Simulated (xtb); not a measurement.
xtb input (GFN2-xTB):

```bash
xtb mol.xyz --gfn 2 --sp --chrg -1 --uhf 0
```
mol.xyz:
```
9

C     -1.70247716     0.40861166     0.05612660
C     -1.14551551    -0.58957546     0.75642688
C      0.37163249    -0.79889547     0.57771698
C      1.10020115     0.10325037    -0.34161312
N      1.54147121     0.87314363    -1.08420951
H     -2.77364825     0.60733457     0.13996225
H     -1.17850729     1.09109328    -0.63303167
H      0.55616880    -1.82331349     0.23617418
H      0.86264248    -0.72746638     1.55441779
```

Output:

```
           -------------------------------------------------
          |                Calculation Setup                |
           -------------------------------------------------

           -------------------------------------------------
          |                 G F N 2 - x T B                 |
           -------------------------------------------------

        Reference                      10.1021/acs.jctc.8b01176
      * Hamiltonian:
        H0-scaling (s, p, d)           1.850000    2.230000    2.230000
        zeta-weighting                 0.500000
      * Dispersion:
        s8                             2.700000
        a1                             0.520000
        a2                             5.000000
        s9                             5.000000
      * Repulsion:
        kExp                           1.500000    1.000000
        rExp                           1.000000
      * Coulomb:
        alpha                          2.000000
        third order                    shell-resolved
        anisotropic                    true
        a3                             3.000000
        a5                             4.000000
        cn-shift                       1.200000
        cn-exp                         4.000000
        max-rad                        5.000000

          ...................................................
          :                      SETUP                      :
          :.................................................:
          :  # basis functions                  24          :
          :  # atomic orbitals                  24          :
          :  # shells                           14          :
          :  # electrons                        26          :
          :  max. iterations                   250          :
          :  Hamiltonian                  GFN2-xTB          :
          :  restarted?                      false          :
          :  GBSA solvation                  false          :
          :  PC potential                    false          :
          :  electronic temp.          300.0000000     K    :
          :  accuracy                    1.0000000          :
          :  -> integral cutoff          0.2500000E+02      :
          :  -> integral neglect         0.1000000E-07      :
          :  -> SCF convergence          0.1000000E-05 Eh   :
          :  -> wf. convergence          0.1000000E-03 e    :
          :  Broyden damping             0.4000000          :
          :  net charge                         -1          :
          :  unpaired electrons                  0          :
          ...................................................

 iter      E             dE          RMSdq      gap      omega  full diag
   1    -13.7509899 -0.137510E+02  0.550E+00    3.84       0.0  T
   2    -13.7763240 -0.253342E-01  0.364E+00    2.25       1.0  T
   3    -13.7707781  0.554591E-02  0.234E+00    2.47       1.0  T
   4    -13.7949882 -0.242101E-01  0.591E-01    1.81       1.0  T
   5    -13.7962025 -0.121421E-02  0.260E-01    2.24       1.0  T
   6    -13.7966372 -0.434696E-03  0.109E-01    2.07       1.0  T
   7    -13.7966369  0.256968E-06  0.563E-02    2.06       1.0  T
   8    -13.7966526 -0.157204E-04  0.276E-02    2.09       1.2  T
   9    -13.7966537 -0.103687E-05  0.892E-03    2.10       3.7  T
  10    -13.7966542 -0.499579E-06  0.400E-03    2.09       8.3  T
  11    -13.7966542 -0.624935E-07  0.104E-03    2.09      32.1  T
  12    -13.7966542 -0.922049E-08  0.285E-04    2.09     117.2  T
  13    -13.7966542 -0.456685E-09  0.834E-05    2.09     399.6  T

   *** convergence criteria satisfied after 13 iterations ***

         #    Occupation            Energy/Eh            Energy/eV
      -------------------------------------------------------------
         1        2.0000           -0.4465136             -12.1503
       ...           ...                  ...                  ...
         7        2.0000           -0.2811432              -7.6503
         8        2.0000           -0.2655585              -7.2262
         9        2.0000           -0.2446502              -6.6573
        10        2.0000           -0.2373224              -6.4579
        11        2.0000           -0.2085236              -5.6742
        12        2.0000           -0.1355627              -3.6888
        13        2.0000           -0.0877890              -2.3889 (HOMO)
        14                         -0.0108920              -0.2964 (LUMO)
        15                         -0.0087400              -0.2378
        16                          0.0608104               1.6547
        17                          0.2845245               7.7423
        18                          0.3315484               9.0219
       ...                                ...                  ...
        24                          1.2431682              33.8283
      -------------------------------------------------------------
                  HL-Gap            0.0768970 Eh            2.0925 eV
             Fermi-level           -0.0493405 Eh           -1.3426 eV

 SCC (total)                   0 d,  0 h,  0 min,  0.009 sec
 SCC setup                      ...        0 min,  0.000 sec (  1.928%)
 Dispersion                     ...        0 min,  0.000 sec (  0.838%)
 classical contributions        ...        0 min,  0.000 sec (  0.515%)
 integral evaluation            ...        0 min,  0.001 sec ( 12.562%)
 iterations                     ...        0 min,  0.005 sec ( 58.391%)
 molecular gradient             ...        0 min,  0.002 sec ( 24.228%)
 printout                       ...        0 min,  0.000 sec (  1.281%)

         :::::::::::::::::::::::::::::::::::::::::::::::::::::
         ::                     SUMMARY                     ::
         :::::::::::::::::::::::::::::::::::::::::::::::::::::
         :: total energy             -13.561710334034 Eh    ::
         :: gradient norm              0.039092023404 Eh/a0 ::
         :: HOMO-LUMO gap              2.092472887944 eV    ::
         ::.................................................::
         :: SCC energy               -13.796651519319 Eh    ::
         :: -> isotropic ES            0.131177156081 Eh    ::
         :: -> anisotropic ES          0.009111449092 Eh    ::
         :: -> anisotropic XC          0.018220552760 Eh    ::
         :: -> dispersion             -0.005881254508 Eh    ::
         :: repulsion energy           0.234941185285 Eh    ::
         :: add. restraining           0.000000000000 Eh    ::
         :: total charge              -1.000000000000 e     ::
         :::::::::::::::::::::::::::::::::::::::::::::::::::::

           -------------------------------------------------
          |                Property Printout                |
           -------------------------------------------------

    * Orbital Energies and Occupations

         #    Occupation            Energy/Eh            Energy/eV
      -------------------------------------------------------------
         1        2.0000           -0.4465136             -12.1503
         2        2.0000           -0.4152604             -11.2998
         3        2.0000           -0.3537614              -9.6263
         4        2.0000           -0.3328505              -9.0573
         5        2.0000           -0.3155598              -8.5868
         6        2.0000           -0.3057112              -8.3188
         7        2.0000           -0.2811432              -7.6503
         8        2.0000           -0.2655585              -7.2262
         9        2.0000           -0.2446502              -6.6573
        10        2.0000           -0.2373224              -6.4579
        11        2.0000           -0.2085236              -5.6742
        12        2.0000           -0.1355627              -3.6888
        13        2.0000           -0.0877890              -2.3889 (HOMO)
        14                         -0.0108920              -0.2964 (LUMO)
        15                         -0.0087400              -0.2378
        16                          0.0608104               1.6547
        17                          0.2845245               7.7423
        18                          0.3315484               9.0219
        19                          0.3727597              10.1433
        20                          0.3890678              10.5871
        21                          0.3957302              10.7684
        22                          0.5360746              14.5873
        23                          0.8045316              21.8924
        24                          1.2431682              33.8283
      -------------------------------------------------------------
                  HL-Gap            0.0768970 Eh            2.0925 eV
             Fermi-level           -0.0493405 Eh           -1.3426 eV

     #   Z          covCN         q      C6AA      α(0)
     1   6 C        2.835    -0.105    30.649     9.072
     2   6 C        1.955    -0.325    41.227    10.369
     3   6 C        3.807    -0.026    21.027     6.528
     4   6 C        1.889     0.085    28.999     8.697
     5   7 N        0.911    -0.381    29.841     7.901
     6   1 H        0.924    -0.101     5.597     3.700
     7   1 H        0.923    -0.113     6.054     3.848
     8   1 H        0.924    -0.017     3.364     2.868
     9   1 H        0.924    -0.017     3.364     2.868

 Mol. C6AA /au·bohr⁶  :       1284.272859
 Mol. C8AA /au·bohr⁸  :      29889.439933
 Mol. α(0) /au        :         55.851024

Wiberg/Mayer (AO) data.
largest (>0.10) Wiberg bond orders for each atom

 ---------------------------------------------------------------------------
     #   Z sym  total        # sym  WBO       # sym  WBO       # sym  WBO
 ---------------------------------------------------------------------------
     1   6 C    3.921 --     2 C    1.964     6 H    0.969     7 H    0.948
     2   6 C    3.101 --     1 C    1.964     3 C    0.913     4 C    0.101
     3   6 C    3.943 --     4 C    1.040     9 H    0.946     8 H    0.946
                             2 C    0.913
     4   6 C    3.906 --     5 N    2.735     3 C    1.040     2 C    0.101
     5   7 N    2.955 --     4 C    2.735
     6   1 H    0.990 --     1 C    0.969
     7   1 H    0.987 --     1 C    0.948
     8   1 H    1.000 --     3 C    0.946
     9   1 H    1.000 --     3 C    0.946
 ---------------------------------------------------------------------------

Topologies differ in total number of bonds
Writing topology from bond orders to xtbtopo.mol

molecular dipole:
                 x           y           z       tot (Debye)
 q only:        0.828      -0.562       0.275
   full:        0.985      -0.443       0.140       2.768
molecular quadrupole (traceless):
                xx          xy          yy          xz          yz          zz
 q only:       -6.403      -1.599       3.332       4.399       3.255       3.072
  q+dip:       -6.893      -5.375       4.417       7.779       3.689       2.476
   full:       -6.479      -5.812       4.005       8.439       5.535       2.474

           -------------------------------------------------
          | TOTAL ENERGY              -13.561710334034 Eh   |
          | GRADIENT NORM               0.039092023404 Eh/α |
          | HOMO-LUMO GAP               2.092472887944 eV   |
           -------------------------------------------------

------------------------------------------------------------------------
------------------------------------------------------------------------
 total:
 SCF:
Note: The following floating-point exceptions are signalling: IEEE_UNDERFLOW_FLAG IEEE_DENORMAL
normal termination of xtb
```

It need not be the lowest isomer of its formula. Whether it binds its extra electron was not tested at this geometry.
